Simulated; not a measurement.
Consider the ligand exchange at a Ge–S bond: `C[O][GeH]([Cl])[S]C` + NH₃ → `C[O][GeH]([NH2])[Cl]` + CH₃SH.

Program: an electronic-structure code. Geometries: PBE0-D4/def2-TZVP. ΔE: electronic, gas phase. CBS: MP2 limit from def2 TZ/QZ plus the TZ coupled-cluster correction, frozen cores. This one scheme is used for every species. Functionals use def2-TZVPP. B3LYP here is the variant with VWN-RPA as its local correlation; programs differ in this. For Ge outer-core shells are correlated without core-valence functions, which leaves a few kJ/mol of doubt a bond. Scalar relativity is left out up to krypton. Each species was taken in one conformer, which may not be the lowest.

`C[O][GeH]([Cl])[S]C`:

```xyz
13

C     1.412    0.533   -1.409
O     1.436    0.236   -0.028
Ge    0.186    0.887    1.032
Cl    0.195    3.032    0.917
S    -1.815    0.274    0.361
C    -1.579   -1.524    0.496
H     0.436    0.314   -1.858
H     2.168   -0.088   -1.893
H     1.651    1.585   -1.595
H     0.582    0.422    2.435
H    -1.416   -1.827    1.530
H    -0.753   -1.862   -0.128
H    -2.502   -1.980    0.139
```

NH₃:

Cartesian coordinates in Å:
```
N 0.270 -0.020 -0.078
H 0.166 0.503 0.782
H -0.291 0.447 -0.780
H -0.145 -0.931 0.076
```

`C[O][GeH]([NH2])[Cl]`:

```xyz
11

C    -1.423   -0.007    1.108
O    -0.031   -0.238    1.194
Ge    0.855   -0.566   -0.293
N     0.688    0.882   -1.375
Cl    2.854   -0.903    0.419
H    -1.776    0.248    2.108
H    -1.965   -0.899    0.771
H    -1.662    0.820    0.430
H     0.366   -1.819   -1.029
H     1.089    1.734   -1.008
H     1.004    0.747   -2.325
```

CH₃SH:

Z-matrix (Å, degrees):
```
C
S 1 1.806
H 1 1.089 2 111.5
H 1 1.089 2 111.5 3 -123.8
H 1 1.090 2 106.2 3 118.1
H 2 1.342 1 97.1 3 61.9
```

| level | ΔE (kcal/mol) |
| --- | --- |
| PBE0-D4 | 11.2 |
| B3LYP-D4 | 10.8 |
| B2PLYP | 9.0 |
| PBE | 10.6 |
| r2SCAN | 10.4 |
| HF/def2-TZVPP | 5.6 |
| MP2/def2-TZVPP | 10.3 |
| CCSD/CBS(def2) | 9.2 |

Q: What does CCSD(T)/CBS give? (Best estimate.)

A: Computed: +10.1 kcal/mol. The listed levels differ from it by 1.1, 0.7, -1.1, 0.5, 0.3, -4.5, 0.2, -0.9 kcal/mol.

Largest T1 diagnostic among the species: 0.011.

In def2-TZVPP, CCSD(T) changes the Hartree–Fock value by +3.6 kcal/mol (the triples alone add +0.9 kcal/mol) and MP2 changes it by +4.8 kcal/mol. The D4 term adds +2.4 kcal/mol with B3LYP and +1.4 kcal/mol with PBE0; it sums over pairs of atoms, weighted by their polarisabilities, and B3LYP, whose exchange is more repulsive, gets the larger term.

CCSD(T)/CBS has its own doubt, a few kJ/mol and more with outer-core shells, so smaller differences from it don't rank the levels.

Wall-clock times of runs on species here (4 to 13 atoms): PBE0-D4/def2-TZVPP single point (4 runs), 0.35 to 6 s each on 2 to 4 threads, plus one NVIDIA H100 GPU for one of the runs; B3LYP-D4/def2-TZVPP single point (4 runs), 0.5 to 9.5 s each on 2 to 4 threads, plus one NVIDIA H100 GPU for one of the runs; CCSD(T)/def2-TZVPP single point (4 runs), 1.4 to 7 s each on 2 to 4 threads, plus one NVIDIA H100 GPU for 2 of the runs; PBE0-D4/def2-TZVP vibrational analysis (2 runs), 7.5 s each on 2 to 4 threads; PBE0-D4/def2-TZVP relaxation (4 runs), 2.4 to 42 s each on 2 to 4 threads, plus one NVIDIA H100 GPU for 2 of the runs. They ran on AMD EPYC 7R13 or Intel Xeon 6975P-C. The hosts and some GPUs were shared, and the program was a development build.
